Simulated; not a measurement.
Polarisability of the seaborgium ion Sg6+, [Rn] 5f14, at imaginary frequency. Calculated with a radial shooting solver on a logarithmic mesh with Libxc functionals: non-relativistic Kohn-Sham, LB94 model potential, spin-polarised, spherical densities, point nucleus; relativity is left out, which matters for an element this heavy. Response by self-consistent Sternheimer equations with the Hartree and adiabatic LDA kernel.

w (hartree),alpha1(iw) (bohr^3),alpha2(iw) (bohr^5)
0.00266,3.288,5.976
0.0143,3.287,5.976
0.0360,3.286,5.975
0.0697,3.283,5.971
0.118,3.274,5.963
0.186,3.254,5.943
0.280,3.211,5.901
0.413,3.128,5.814
0.605,2.967,5.641
0.892,2.679,5.297
1.35,2.214,4.645
2.12,1.595,3.548
3.59,0.9529,2.118
6.94,0.4271,0.8707
17.5,0.1074,0.1945

Static values: alpha1 = 3.288 bohr^3 (0.4872 angstrom^3; uncoupled 6.183), alpha2 = 5.976 bohr^5, alpha3 = 25.41 bohr^7. C6 = 17.41, C8 = 174.9, triple-dipole C9 = 40.08 atomic units. One-pole (London) frequency 4 C6 / (3 alpha1^2) = 2.148 hartree, against 4.057 for minus the highest occupied eigenvalue.

The calculation behind this took 2.5 s of wall time on one thread (processor not recorded).
